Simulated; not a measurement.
The same path of CH$_{5}$BOS (9 atoms, charge 0, multiplicity 1) was run twice with different band settings. Lost on the way: S4–H5. Made: O2–H5.

These are results of an electronic-structure code, RKS r2SCANh-D4/def2-SVP, not measurements.

Relaxed end points:

```xyz
9
Properties=species:S:1:pos:R:3
B -0.852 -0.472 0.397
O 0.059 0.454 0.046
C 1.232 0.136 -0.671
S -2.329 0.009 1.316
H -2.029 1.324 1.378
H -0.724 -1.640 0.117
H 1.272 -0.934 -0.927
H 2.110 0.394 -0.062
H 1.262 0.729 -1.595
```

```xyz
9
Properties=species:S:1:pos:R:3
B -1.138 -0.740 0.606
O -0.382 0.379 -0.244
C 1.019 0.289 -0.569
S -2.158 -0.089 1.772
H -0.642 1.198 0.230
H -0.759 -1.801 0.179
H 1.164 -0.687 -1.041
H 1.628 0.362 0.342
H 1.267 1.088 -1.275
```

Common settings: movable images 5; climbing image yes; spring 5.0 eV/Å²; start path through a guess of the saddle point; force threshold 0.05 eV/Å; iteration limit 60; end points relaxed.

| run | optimiser |
| --- | --- |
| 1 | quadratic models (default) |
| 2 | fire |

(1) What does each run give, and how far can it be trusted?

Results:

(1) Run 1: converged after 17 iterations, highest image 1.832 eV above the first end. A vibrational analysis at the climbing image gives one clearly imaginary mode, 1145i cm⁻¹: a first-order saddle point.
Run 2: converged after 55 iterations, highest image 1.832 eV above the first end. Another band between the same ends (5 images) ends at a top of the same energy, where a vibrational analysis finds 1 clearly imaginary mode.
The orbitals stay closed-shell, which can raise the energy where a bond breaks towards radicals; this wasn't checked here.

Wall-clock times: r2SCANh-D4/def2-SVP relaxation (2 runs, 9 atoms), 19 to 53 s each; r2SCANh-D4/def2-SVP vibrational analysis, 86 s; r2SCANh-D4/def2-SVP path search (2 runs, 9 atoms), 3.8 to 11 min each. They ran on 2 threads of Arm Neoverse V1. Launch command: `dft run input.yaml --threads 2 --pin off --max-ram 3072MiB --backend cpu --events-out ev --progress --plain --runs-dir out`. The times give a sense of scale, and aren't a controlled comparison. The hosts were shared, and the program was a development build.
